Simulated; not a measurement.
A set of 12 reactions (ligand exchange), with CCSD(T)/CBS values in kJ/mol:

| reaction | ΔE |
| --- | --- |
| `C[CH2][Al]([F])[SiH3]` + HCl → `C[CH2][Al]([SiH3])[Cl]` + H–F | 16.1 |
| `[SiH3][O][Cd][Br]` + HCl → `[SiH3][O][Cd][Cl]` + HBr | 25.8 |
| `CB(C)CS` + H–F → `CB(C)F` + CH₃SH | -132.8 |
| `[AlH2][CH2][GeH3]` + `N=C(N)O` → `N=C(O)[NH][AlH2]` + `[CH3][GeH3]` | -102.8 |
| `[SiH3]C1=CC1Cl` + `[OH][GeH2][O][SiH3]` → `[SiH3][O][GeH2][O][SiH3]` + `ClC1C=C1` | -76.3 |
| `C[SiH](F)[SnH3]` + `BBO` → `BBO[SiH](C)F` + `[SnH4]` | -91.6 |
| `BN(C=C)[SiH2][SiH3]` + `O[Si]S` → `[SiH3]O[Si]S` + `BN([SiH3])C=C` | -102.2 |
| `BO[SiH](C)C` + CH₃OH → `CO[SiH](C)C` + `BO` | -4.0 |
| `O[SiH](F)[SiH3]` + `S[SiH2]Cl` → `O[SiH](F)S[SiH2]Cl` + SiH₄ | -86.1 |
| `CBB(C)[SiH3]` + `[NH2][AlH2]` → `CB[NH][AlH2]` + `CB[SiH3]` | -119.0 |
| `C[CH2][GaH][CH3]` + CH₃NH₂ → `C[NH][GaH][CH3]` + `CC` | -78.1 |
| `B[SiH](N)P` + `CNCF` → `BN(C)CF` + `N[SiH2]P` | -154.5 |

Computed with an electronic-structure code on PBE0-D4/def2-TZVP structures; ΔE is electronic, products minus reactants. CCSD(T)/CBS adds triple-zeta CCSD(T) − MP2 to the extrapolated MP2 energy (def2 sets, frozen cores). This one scheme is used for every species. Functionals use def2-TZVPP. Elements past krypton have def2 core potentials. For Br, Cd, Ga, Ge, Sn outer-core shells are correlated without core-valence functions, which leaves a few kJ/mol of doubt a bond. Scalar relativity is left out up to krypton. Each species was taken in one conformer, which may not be the lowest. Close contacts that the SMILES don't draw, and that count in the energies: S···B 2.35 Å in `CB(C)CS`; H···Al 1.95 Å in `CB[NH][AlH2]`.

Task: Give the mean, mean absolute and largest difference (level minus CCSD(T)/CBS, kJ/mol) for: PBE-D4, r2SCAN-D4, PBE0-D4, ωB97M-V, B2PLYP, PBE, r2SCAN, HF/def2-TZVPP, CCSD(T)/def2-TZVPP, HF/def2-QZVPP, MP2/def2-QZVPP, SCS-MP2/def2-QZVPP, HF/CBS(def2), CCSD/CBS(def2). (Best estimate.)

Result: the program gave:
```tsv
level	mean	mean absolute	largest
PBE-D4	9.9	11.0	32.0
r2SCAN-D4	1.7	4.6	18.5
PBE0-D4	5.9	7.0	20.5
ωB97M-V	-1.3	2.8	-10.3
B2PLYP	-2.8	5.0	-18.7
PBE	9.5	11.7	30.6
r2SCAN	1.6	4.9	18.2
HF/def2-TZVPP	-14.1	16.1	-51.6
CCSD(T)/def2-TZVPP	-1.4	2.3	-7.0
HF/def2-QZVPP	-14.7	17.0	-52.1
MP2/def2-QZVPP	-2.2	3.5	-10.2
SCS-MP2/def2-QZVPP	-4.6	5.1	-14.1
HF/CBS(def2)	-14.7	17.1	-52.2
CCSD/CBS(def2)	-1.6	2.6	-7.4
```

The largest T1 diagnostic in the set is 0.016, for `B[SiH](N)P` (customary mark 0.02).

CCSD(T)/CBS is a level of theory with its own doubt, and the functionals carry their triple-zeta basis error, so these figures describe this set and don't rank the functionals.

Wall-clock times of runs on species here (2 to 16 atoms): PBE-D4/def2-TZVPP single point (46 runs), 0.2 to 13 s each on 2 to 8 threads, plus one NVIDIA H100 GPU for 3 of the runs; B97M-V/def2-TZVPP single point (35 runs), 0.45 to 21 s each on 2 to 8 threads, plus one NVIDIA H100 GPU for 2 of the runs; MP2/def2-QZVPP single point (34 runs), 4.9 to 41 s each on 2 to 8 threads, plus one NVIDIA H100 GPU for 3 of the runs; PBE0-D4/def2-TZVP vibrational analysis (35 runs), 1.2 s to 5 min each on 2 to 8 threads, plus one NVIDIA H100 GPU for 2 of the runs. They ran on various AMD EPYC, Arm Neoverse and Intel Xeon processors (where recorded). Some hosts and some GPUs were shared, so the times are rough. The program was a development build.
